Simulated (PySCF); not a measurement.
# ²⁹Si chemical shifts

PySCF calculation with geometry from GFN2-xTB and PBE0/pcSseg-1 with gauge-including orbitals; no solvent, single conformer, non-relativistic, fast rotation and ring inversion assumed for equivalent nuclei.

Shieldings were converted by a linear fit to measured shifts: ²⁹Si: δ = 279.94 − 0.822σ (rms 8.9 ppm, 72 shifts, 25.8 ppm with the 6 outliers that the fit left out vs TMS, solution or neat liquid). Occasional misses reach two or three times the rms, and more in compound classes unlike the fitted ones.

(1) Give the ²⁹Si shifts of `FC(F)(F)C[SiH2]P([SiH3])[SiH3]`, `[SiH3][Si@@]1([SiH2]S)[SiH2]CS1`, `CC(=O)[Si@@H]1C[SiH2][SiH2][SiH2]1`, `C=C1[SiH2]C[SiH2]O[SiH2][SiH2]1`, `C#CC#C[Si@@H](C#C)[SiH2]N`.

(2) Order these by ²⁹Si shift, lowest first.
A. N[C@@H]1CC[C@@H]1N[SiH2]F
B. FCO[C@@H]1[SiH2]C[C@H]1F
C. C#C[Si@H]1[C@H](C#N)[C@@H]1F

Results:

(1) 
```json
{"compound": "[F:1][C:2]([F:3])([F:4])[CH2:5][SiH2:6][P:7]([SiH3:8])[SiH3:9]", "environment": "Si6: silicon bonded to C, P, 2 H", "δ (ppm)": "-42.3"}
{"compound": "[F:1][C:2]([F:3])([F:4])[CH2:5][SiH2:6][P:7]([SiH3:8])[SiH3:9]", "environment": "Si8/9: silicon bonded to P, 3 H (×2)", "δ (ppm)": "-72.2"}
{"compound": "[SiH3:1][Si@@:2]1([SiH2:3][SH:4])[SiH2:5][CH2:6][S:7]1", "environment": "Si2: silicon bonded to S, 3 Si, in a 4-membered ring", "δ (ppm)": "-24.2"}
{"compound": "[SiH3:1][Si@@:2]1([SiH2:3][SH:4])[SiH2:5][CH2:6][S:7]1", "environment": "Si5: silicon bonded to C, Si, 2 H, in a 4-membered ring", "δ (ppm)": "-36.5"}
{"compound": "[SiH3:1][Si@@:2]1([SiH2:3][SH:4])[SiH2:5][CH2:6][S:7]1", "environment": "Si3: silicon bonded to S, Si, 2 H", "δ (ppm)": "-56.7"}
{"compound": "[SiH3:1][Si@@:2]1([SiH2:3][SH:4])[SiH2:5][CH2:6][S:7]1", "environment": "Si1: silicon bonded to Si, 3 H", "δ (ppm)": "-86.3"}
{"compound": "[CH3:1][C:2](=[O:3])[Si@@H:4]1[CH2:5][SiH2:6][SiH2:7][SiH2:8]1", "environment": "Si4: silicon bonded to 2 C, Si, H, in a 5-membered ring", "δ (ppm)": "-46.3"}
{"compound": "[CH3:1][C:2](=[O:3])[Si@@H:4]1[CH2:5][SiH2:6][SiH2:7][SiH2:8]1", "environment": "Si6: silicon bonded to C, Si, 2 H, in a 5-membered ring", "δ (ppm)": "-65.9"}
{"compound": "[CH3:1][C:2](=[O:3])[Si@@H:4]1[CH2:5][SiH2:6][SiH2:7][SiH2:8]1", "environment": "Si8: silicon bonded to 2 Si, 2 H, in a 5-membered ring", "δ (ppm)": "-104.2"}
{"compound": "[CH3:1][C:2](=[O:3])[Si@@H:4]1[CH2:5][SiH2:6][SiH2:7][SiH2:8]1", "environment": "Si7: silicon bonded to 2 Si, 2 H, in a 5-membered ring", "δ (ppm)": "-105.5"}
{"compound": "[CH2:1]=[C:2]1[SiH2:3][CH2:4][SiH2:5][O:6][SiH2:7][SiH2:8]1", "environment": "Si5: silicon bonded to C, O, 2 H, in a 7-membered ring", "δ (ppm)": "-24.4"}
{"compound": "[CH2:1]=[C:2]1[SiH2:3][CH2:4][SiH2:5][O:6][SiH2:7][SiH2:8]1", "environment": "Si7: silicon bonded to O, Si, 2 H, in a 7-membered ring", "δ (ppm)": "-31.3"}
{"compound": "[CH2:1]=[C:2]1[SiH2:3][CH2:4][SiH2:5][O:6][SiH2:7][SiH2:8]1", "environment": "Si3: silicon bonded to 2 C, 2 H, in a 7-membered ring", "δ (ppm)": "-36.1"}
{"compound": "[CH2:1]=[C:2]1[SiH2:3][CH2:4][SiH2:5][O:6][SiH2:7][SiH2:8]1", "environment": "Si8: silicon bonded to C, Si, 2 H, in a 7-membered ring", "δ (ppm)": "-64.9"}
{"compound": "[CH:1]#[C:2][C:3]#[C:4][Si@@H:5]([C:6]#[CH:7])[SiH2:8][NH2:9]", "environment": "Si8: silicon bonded to N, Si, 2 H", "δ (ppm)": "-44.7"}
{"compound": "[CH:1]#[C:2][C:3]#[C:4][Si@@H:5]([C:6]#[CH:7])[SiH2:8][NH2:9]", "environment": "Si5: silicon bonded to 2 C, Si, H", "δ (ppm)": "-80.8"}
```

(2) C (-114.7 ppm, silicon bonded to 3 C, H, in a 3-membered ring), B (-53.4 ppm, silicon bonded to 2 C, 2 H, in a 4-membered ring), A (-21.0 ppm, silicon bonded to F, N, 2 H).

Time and hardware: 8 timed runs behind this (PBE0/pcSseg-1 NMR shielding; inputs of 12 to 20 atoms) needed 21 to 90 s of wall time each (median 55 s), on one thread of various Arm Neoverse processors. The hosts were shared with other jobs.
